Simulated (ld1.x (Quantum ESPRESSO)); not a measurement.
## Building the PAW potential for plutonium (PBE, scalar-relativistic).

ld1.x (Quantum ESPRESSO) 7.5 was run on this input:

```
&input
   title='Pu', zed=94., rel=1, dft='PBE', iswitch=3,
   config='[Rn] 5f6 6d0 7s2 7p0',
   nld=4, rlderiv=4.75, eminld=-6.0, emaxld=5.0, deld=0.02
 /
 &inputp
   pseudotype=3, lpaw=.true., tm=.true., lloc=-1, rcloc=3.65,
   nlcc=.false.,
   which_augfun='PSQ', rmatch_augfun_nc=.true.,
   file_pseudopw='Pu.UPF', file_wfcaegen='ae.wfc', file_wfcncgen='nc.wfc', file_beta='beta', file_chi='chi', file_wfcusgen='us.wfc'
 /
8
6S  1  0   2.00   0.00  2.20  2.65  0.0
7S  2  0   2.00   0.00  2.20  2.65  0.0
6P  2  1   6.00   0.00  2.30  2.90  0.0
7P  3  1   0.00   0.00  2.30  2.90  0.0
6D  3  2   0.00   0.00  3.90  4.40  0.0
6D  3  2   0.00   2.60  3.90  4.40  0.0
5F  4  3   6.00   0.00  1.65  1.75  0.0
5F  4  3   0.00   4.85  1.65  1.75  0.0
 &test
   configts(1)='5f6 6s2 6p6 6d0 7s2 7p0'
 /
```

Command:

```bash
ld1.x < Pu.in > Pu.out
```

Output (shortened: banner, matrices, multipoles, cross overlaps and the repeated all-electron block are left out):

```
Program LD1 v.7.5
     --------------------------- All-electron run ----------------------------

     Pu
     scalar relativistic calculation

     atomic number is 94.00
     dft =PBE   lsd =0 sic =0 latt =0  beta=0.20 tr2=1.0E-14
     Exchange-correlation= PBE
                           (   1   4   3   4   0   0   0)
     mesh =1293 r(mesh) = 100.15362 a.u. xmin = -7.00 dx = 0.01250
     1 Ry =  13.60569312 eV, c = 137.03599908

     n l     nl                  e(Ry)          e(Ha)          e(eV)
     1 0     1S 1( 2.00)     -8996.9984     -4498.4992   -122410.3989
     2 0     2S 1( 2.00)     -1695.9964      -847.9982    -23075.2065
     2 1     2P 1( 6.00)     -1396.7793      -698.3897    -19004.1511
     3 0     3S 1( 2.00)      -431.0863      -215.5431     -5865.2277
     3 1     3P 1( 6.00)      -348.5246      -174.2623     -4741.9192
     4 0     4S 1( 2.00)      -111.1448       -55.5724     -1512.2015
     4 1     4P 1( 6.00)       -84.2205       -42.1102     -1145.8777
     3 2     3D 1(10.00)      -279.6137      -139.8068     -3804.3378
     5 0     5S 1( 2.00)       -24.7951       -12.3975      -337.3545
     5 1     5P 1( 6.00)       -16.3902        -8.1951      -222.9998
     4 2     4D 1(10.00)       -58.0510       -29.0255      -789.8245
     6 0     6S 1( 2.00)        -3.6025        -1.8012       -49.0144
     5 2     5D 1(10.00)        -7.7888        -3.8944      -105.9727
     4 3     4F 1(14.00)       -30.6103       -15.3051      -416.4737
     6 1     6P 1( 6.00)        -1.6450        -0.8225       -22.3807
     5 3     5F 1( 6.00)        -0.1449        -0.0725        -1.9720
     6 2     6D 1( 0.00)        -0.0967        -0.0484        -1.3159
     7 0     7S 1( 2.00)        -0.2831        -0.1416        -3.8518
     7 1     7P 1( 0.00)        -0.0707        -0.0354        -0.9623

     final scf error:  8.1E-15 reached in  44 iterations

     Etot =  -59142.105551 Ry,  -29571.052776 Ha, -804669.338780 eV

     Ekin =   70328.568808 Ry,   35164.284404 Ha,  956868.924982 eV
     Encl = -150437.547278 Ry,  -75218.773639 Ha,-2046807.102445 eV
     Eh   =   21948.611800 Ry,   10974.305900 Ha,  298626.076629 eV
     Exc  =    -981.738881 Ry,    -490.869441 Ha,  -13357.237946 eV

     normalization and overlap integrals

     s(1S/1S) =  1.000000  <r> =   0.0132  <r2> =    0.0002  r(max) =   0.0078
     s(2S/2S) =  1.000000  <r> =   0.0554  <r2> =    0.0037  r(max) =   0.0465
     s(2P/2P) =  1.000000  <r> =   0.0520  <r2> =    0.0033  r(max) =   0.0400
     s(3S/3S) =  1.000000  <r> =   0.1430  <r2> =    0.0235  r(max) =   0.1329
     s(3P/3P) =  1.000000  <r> =   0.1479  <r2> =    0.0254  r(max) =   0.1362
     s(4S/4S) =  1.000000  <r> =   0.3091  <r2> =    0.1078  r(max) =   0.2957
     s(4P/4P) =  1.000000  <r> =   0.3340  <r2> =    0.1266  r(max) =   0.3148
     s(3D/3D) =  1.000000  <r> =   0.1347  <r2> =    0.0212  r(max) =   0.1115
     s(5S/5S) =  1.000000  <r> =   0.6390  <r2> =    0.4562  r(max) =   0.6106
     s(5P/5P) =  1.000000  <r> =   0.7210  <r2> =    0.5832  r(max) =   0.6748
     s(4D/4D) =  1.000000  <r> =   0.3462  <r2> =    0.1378  r(max) =   0.3188
     s(6S/6S) =  1.000000  <r> =   1.4161  <r2> =    2.2420  r(max) =   1.2927
     s(5D/5D) =  1.000000  <r> =   0.8433  <r2> =    0.8077  r(max) =   0.7647
     s(4F/4F) =  1.000000  <r> =   0.3404  <r2> =    0.1354  r(max) =   0.2744
     s(6P/6P) =  1.000000  <r> =   1.7778  <r2> =    3.5692  r(max) =   1.5593
     s(5F/5F) =  1.000000  <r> =   1.4415  <r2> =    2.7274  r(max) =   0.9942
     s(6D/6D) =  1.000000  <r> =   3.6985  <r2> =   17.0646  r(max) =   2.4762
     s(7S/7S) =  1.000000  <r> =   4.1282  <r2> =   19.3627  r(max) =   3.4702
     s(7P/7P) =  1.000000  <r> =   6.4199  <r2> =   47.5870  r(max) =   5.1769

     ------------------------ End of All-electron run ------------------------

     --------------------- Generating PAW atomic setup --------------------

      Generating local potential from pseudized AE potential:
      Matching radius rcloc =   3.6500

      Local pseudo, rcloc= 3.694 Estimated cut-off energy=     1.77 Ry

      Computing core charge for PAW:

       r > 1.03 : true rho core
       r < 1.03 : rho core = a sin(br)/r    a=  28.68  b=   2.57

      Integrated core pseudo-charge :  15.20
      Wfc-us  6S rcutus= 2.669  Estimated cut-off energy=     8.16 Ry
      Wfc-us  7S rcutus= 2.669  Estimated cut-off energy=    16.52 Ry
      Wfc-us  6P rcutus= 2.877  Estimated cut-off energy=    10.42 Ry
      Wfc-us  7P rcutus= 2.877  Estimated cut-off energy=    19.25 Ry
      Wfc-us  6D rcutus= 4.400  Estimated cut-off energy=     5.96 Ry
      Wfc-us  6D rcutus= 4.400  Estimated cut-off energy=     9.10 Ry
      Wfc-us  5F rcutus= 1.745  Estimated cut-off energy=    51.94 Ry
      Wfc-us  5F rcutus= 1.745  Estimated cut-off energy=    46.19 Ry

     Required augmentation: PSQ   radius:    4.400000
      Problem with multipole  4  1:  4  1 l3=  2      0.0000302
      Problem with multipole  5  2:  5  2 l3=  4     -0.0000465
      Problem with multipole  6  2:  6  2 l3=  4     -0.0000106

     Q pseudized with Bessel functions
     Expected ecutrho=     218.8489 due to l1=  3   l2=  3

     Estimated PAW energy =-1099.524201 Ryd

     ------------------- End of pseudopotential generation -------------------

     Computing logarithmic derivative in   4.77300
     Computing logarithmic derivative in   4.77300
     Computing the partial wave expansion
     R is outside the sphere for l=    0 j= 0.00
     R is outside the sphere for l=    0 j= 0.00
     R is outside the sphere for l=    1 j= 0.00
     R is outside the sphere for l=    1 j= 0.00
     R is outside the sphere for l=    2 j= 0.00
     R is outside the sphere for l=    2 j= 0.00
     R is outside the sphere for l=    3 j= 0.00
     R is outside the sphere for l=    3 j= 0.00

     ---------------------- Testing the pseudopotential ----------------------

     Pu
     scalar relativistic calculation

     atomic number is 94.00   valence charge is 16.00
     dft = SLA  PW   PBX  PBC   lsd =0 sic =0 latt =0  beta=0.20 tr2=1.0E-14
     mesh =1293 r(mesh) = 100.15362 xmin = -7.00 dx = 0.01250

     n l     nl             e AE (Ry)        e PS (Ry)    De AE-PS (Ry)
     4 3     5F   1( 6.00)       -0.14494       -0.14492       -0.00002
     1 0     6S   1( 2.00)       -3.60249       -3.60247       -0.00002
     2 1     6P   1( 6.00)       -1.64495       -1.64494       -0.00001
     3 2     6D   1( 0.00)       -0.09671       -0.09671       -0.00000
     2 0     7S   1( 2.00)       -0.28310       -0.28310       -0.00000
     3 1     7P   1( 0.00)       -0.07073       -0.07074        0.00001

     eps = 7.3E-16  iter =  6

     Etot =  -59142.105551 Ry,  -29571.052776 Ha, -804669.338780 eV
     Etotps = -1099.524201 Ry,    -549.762101 Ha,  -14959.788861 eV

     Ekin =     296.777930 Ry,     148.388965 Ha,    4037.869447 eV
     Encl =    -543.254775 Ry,    -271.627388 Ha,   -7391.357760 eV
     Ehrt =     128.691563 Ry,      64.345782 Ha,    1750.937920 eV
     Ecxc =    -981.738920 Ry,    -490.869460 Ha,  -13357.238469 eV

     ---------------------- End of pseudopotential test ----------------------
```

Generation and configuration tests took about 4 s on one core of a shared server CPU.
